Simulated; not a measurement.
`BO[SiH2]B` + `OC[SiH2]Cl` → `BOC[SiH2]Cl` + `BO[SiH3]`  (cleavage of the B–Si bond)

Computed with an electronic-structure code on PBE0-D4/def2-TZVP structures; ΔE is electronic, products minus reactants. CCSD(T)/CBS is the MP2 limit (def2-TZVPP, def2-QZVPP) plus CCSD(T) − MP2 in def2-TZVPP, frozen cores. Functionals use def2-TZVPP. Each species was taken in one conformer, which may not be the lowest.

(1) Is it downhill or uphill in electronic energy at CCSD(T)/CBS, and by how much? (An estimate is asked.)

(2) What do these levels give: r2SCAN-D4, PBE0-D4, B2PLYP, SCS-MP2/def2-TZVPP, SCS-MP2/def2-QZVPP, MP2/CBS(def2)? (An estimate is asked.)

Largest T1 diagnostic among the species: 0.013.

Results:

(1) Computed: Downhill: ΔE = -1.79 eV.

(2) The program gave: r2SCAN-D4 -1.77, PBE0-D4 -1.70, B2PLYP -1.87, SCS-MP2/def2-TZVPP -1.89, SCS-MP2/def2-QZVPP -1.88, MP2/CBS(def2) -1.86 eV.

Wall times of runs on species here: PBE0-D4/def2-TZVP vibrational analysis (3 runs), 25 s to 2.5 min each. They ran on 2 to 4 threads of Arm Neoverse V1 or Arm Neoverse V2. Shared hosts; development build.
